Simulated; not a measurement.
All-electron atom: Tc+ in [Kr] 4d5 5s1 (the NIST ground configuration). Calculated with a radial shooting solver on a logarithmic mesh with Libxc functionals: scalar-relativistic Kohn-Sham, HCTH/407, spin-polarised, spherical densities, point nucleus; open shells are filled with parallel spins first (spin-orbit coupling, left out, can overturn this in heavy ions).

Normalised radial functions P(r) = r R(r), r in bohr:

```
   r/bohr * 4s down, o 4p up, + 4p down (the largest magnitude, 1.14, reaches the edge; | marks zero, & curves that meet)
 0.003173                             & *
 0.004231                             &  *
 0.005599                             &   *
 0.007467                             &   *
  0.00996                             |&   *
  0.01328                             |&    *
  0.01758                             | &   *
  0.02344                             |  & *
  0.03127                             |  *&
  0.04137                             |*    &
  0.05518                          *  |       &
  0.07359                      *      |       o+
  0.09815                   *         |      o+
   0.1299                      *      |   &
   0.1732                          &  *
    0.231                   &         |        *
   0.3057                &            |              *
   0.4077                    &        |         *
   0.5438                       *     |   &
   0.7253        *                    |                o+
   0.9596  *                          |                        &
     1.28        *                    |                     &
    1.707                   *         |            +o
    2.259                         *   |     &
    3.013                            *| &
    4.018                             &
    5.359                             &
    7.091                             &
    9.457                             &
```

4s down: eigenvalue -78.702 eV, 3 radial nodes at r = 0.0434, 0.174, 0.495 bohr, <r> = 1.05 bohr, 90 % of the charge inside 1.53 bohr. 4p up: eigenvalue -54.687 eV, 2 radial nodes at r = 0.155, 0.505 bohr, <r> = 1.17 bohr, 90 % of the charge inside 1.74 bohr. 4p down: eigenvalue -50.530 eV, 2 radial nodes at r = 0.155, 0.504 bohr, <r> = 1.17 bohr, 90 % of the charge inside 1.74 bohr.

Time and hardware: the run behind this took 0.22 s on one thread (processor not recorded).
